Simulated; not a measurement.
`BB[SiH2]C` + H₂ → `BB[SiH3]` + CH₄ at 298.15 K and 1 bar (hydrogenolysis of the Si–C bond).

Isolated molecules relaxed with PBE0-D4/def2-TZVP; ΔE leaves out vibrations. CCSD(T)/CBS is the MP2 limit (def2-TZVPP, def2-QZVPP) plus CCSD(T) − MP2 in def2-TZVPP, frozen cores. This one scheme is used for every species. Each species was taken in one conformer, which may not be the lowest.

```json
{"species": "`BB[SiH2]C`", "CCSD(T)/CBS energy (Eh)": "-381.47767", "H − E (kJ/mol)": "245.4", "S (J/(mol·K))": "352.6"}
{"species": "H₂", "CCSD(T)/CBS energy (Eh)": "-1.17544", "H − E (kJ/mol)": "35.1", "S (J/(mol·K))": "130.4"}
{"species": "`BB[SiH3]`", "CCSD(T)/CBS energy (Eh)": "-342.20223", "H − E (kJ/mol)": "164.2", "S (J/(mol·K))": "314.7"}
{"species": "CH₄", "CCSD(T)/CBS energy (Eh)": "-40.46206", "H − E (kJ/mol)": "127.4", "S (J/(mol·K))": "186.2"}
```

H − E and S are ideal-gas, rigid-rotor, harmonic terms from PBE0-D4/def2-TZVP, for one conformer and one mirror image of each species. For small species the MP2-based limit differs from directly extrapolated CCSD(T) by up to some mEh (0.8 for H₂); such offsets cancel only in part. 1 Eh = 2625.50 kJ/mol, R = 8.31446 J/(mol·K).

Problem. By hand: ΔE, ΔH, ΔS and ΔG.

Solution. ΔE = (-342.20223) + (-40.46206) − (-381.47767) − (-1.17544) = -0.01118 Eh = -29.4 kJ/mol. Δ(H − E) = 164.2 + 127.4 − 245.4 − 35.1 = 11.1, so ΔH = -18.3 kJ/mol. ΔS = 314.7 + 186.2 − 352.6 − 130.4 = 17.9 J/(mol·K). ΔG = -18.3 − 298.15 × (17.9)/1000 = -23.6 kJ/mol.

Problem. By hand: the equilibrium constant, and the temperature at which ΔG would vanish if ΔH and ΔS stayed fixed.

Solution. log₁₀ K = −ΔG/(RT ln 10) = 4.1. ΔH and −TΔS have one sign here, so there is no such temperature.

ΔH outweighs TΔS. A doubt of 5 kJ/mol in ΔE shifts log₁₀ K by 0.9 here. Other conformers and mirror images would add mixing entropy, several J/(mol·K) or more a flexible species. Modes under 60 cm⁻¹, often nearly free rotors, make the harmonic entropy too high. These are equilibria of isolated gas molecules and say nothing of rates. Largest T1 diagnostic: 0.015 (customary marks: 0.02 for closed shells, 0.045 for open ones).

Wall times of runs on species here (2 to 12 atoms): PBE0-D4/def2-TZVPP single point (4 runs), 0.05 to 4.3 s each; CCSD(T)/def2-QZVPP single point (2 runs), 0.15 to 4.8 s each; CCSD(T)/def2-TZVPP single point (4 runs), 0.1 s to 10 min each; PBE0-D4/def2-TZVP relaxation (4 runs), 0.15 s to 1.8 min each; MP2/def2-QZVPP single point (2 runs), 9.5 to 37 s each; PBE0-D4/def2-TZVP vibrational analysis (4 runs), 0.15 s to 3.5 min each. They ran on 2 threads of Arm Neoverse V1 or Intel Xeon Platinum 8581C (where recorded). Some hosts were shared, so the times are rough. The program was a development build.
